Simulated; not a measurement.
Task: Ionisation ladder of dubnium, from Db4+ to Db7+. Each ion is in the ground configuration listed by NIST, and IE = E(next ion) - E(this ion). Calculated with a radial shooting solver on a logarithmic mesh with Libxc functionals: scalar-relativistic Kohn-Sham, LDA (Slater exchange, Perdew-Wang correlation), spin-polarised, spherical densities, finite nucleus; open shells are filled with parallel spins first (spin-orbit coupling, left out, can overturn this in heavy ions); Fermi nuclear charge, rms radius 5.96 fm (estimated from 0.836 A^(1/3) + 0.57 fm).

| species | configuration | IE, Delta-SCF (eV) | -e(HOMO) (eV) | HOMO | <r> HOMO (bohr) |
|---|---|---|---|---|---|
| Db4+ | [Rn] 5f14 6d1 | ? | 38.846 | 6d up | 1.95 |
| Db5+ | [Rn] 5f14 | 87.148 | 77.077 | 5f | 0.887 |
| Db6+ | [Rn] 5f13 | ? | 97.302 | 5f down | 0.867 |
| Db7+ | [Rn] 5f12 | 129.53 | 118.52 | 5f down | 0.849 |

Estimate the withheld Delta-SCF values.

Result: Db4+: 44.362 eV (NIST 43); Db6+: 107.87 eV (NIST 99).

Cost: 5 timed runs behind this took 0.33 to 3.4 s of wall time each (median 0.38 s), on one thread (processor not recorded).
